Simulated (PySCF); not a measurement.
In(H)2(Me)(HOMe) (C2H9InO), SMILES OC.[CH3][InH2] (of its parts, which are bonded in the computed structure), neutral, multiplicity 1.

The structure is a stationary point at PBE0-D3(BJ)/def2-SVP. The structure was generated by enumeration; whether it is a known compound was not checked. The def2 effective core potentials stand for the cores of In; spin–orbit coupling is left out.

Computed with PBE/def2-TZVP in PySCF.

```
Item                                                                                                             Value
---------------------------------------------------------------------------------------------  -----------------------
total energy                                                                                        -346.80759 hartree
highest occupied level                                                                                        -5.82 eV
lowest empty level                                                                                            -1.20 eV
orbital gap                                                                                                    4.61 eV
dipole moment                                                                                                   3.57 D
quadrupole, principal values (traceless, Buckingham form, about the centre of nuclear charge)  -9.15, -4.45, 13.60 D·Å
mean static polarisability                                                                       74.8 bohr³ (11.08 Å³)
polarisability, principal values                                                                67.0, 74.6, 82.7 bohr³
```
